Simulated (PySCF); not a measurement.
# Pu⁸⁰⁺: ionisation energy

Pu⁸⁰⁺ [Ne] 3s2 3p2 (3P) → Pu⁸¹⁺ [Ne] 3s2 3p1 (2P), as a difference of total energies. All numbers are calculated (PySCF 2.14, the spin-free X2C one-electron Hamiltonian (Gaussian nucleus), in an uncontracted even-tempered set (16 s from 29 bohr⁻², ratio 2.5; 13 p from 37 bohr⁻², ratio 2.5; 4 d from 140 bohr⁻², ratio 2.7; 4 f from 210 bohr⁻², ratio 2.7)). Correlated levels: outer shells: 1s2 frozen; virtual orbitals above 40 to 60 times the deepest correlated orbital energy dropped. The calculations carry no spin-orbit coupling.

```tsv
method	ionisation energy (eV)
UHF	11265.7
MP2 (outer shells)	11266.6
SCS-MP2 (outer shells)	11266.4
CCSD (outer shells)	11266.6
CCSD(T) (outer shells)	11266.6
```

Spin-orbit coupling is strong in these open shells (close to jj coupling). The scalar numbers leave it out and a first-order estimate fails, so it can dominate the gap to the real levels.

Breit and QED terms and the two-electron picture change are absent.

For comparison: 12060 ± 150 eV (theoretical estimate listed by NIST; NIST Atomic Spectra Database, ionization energies).
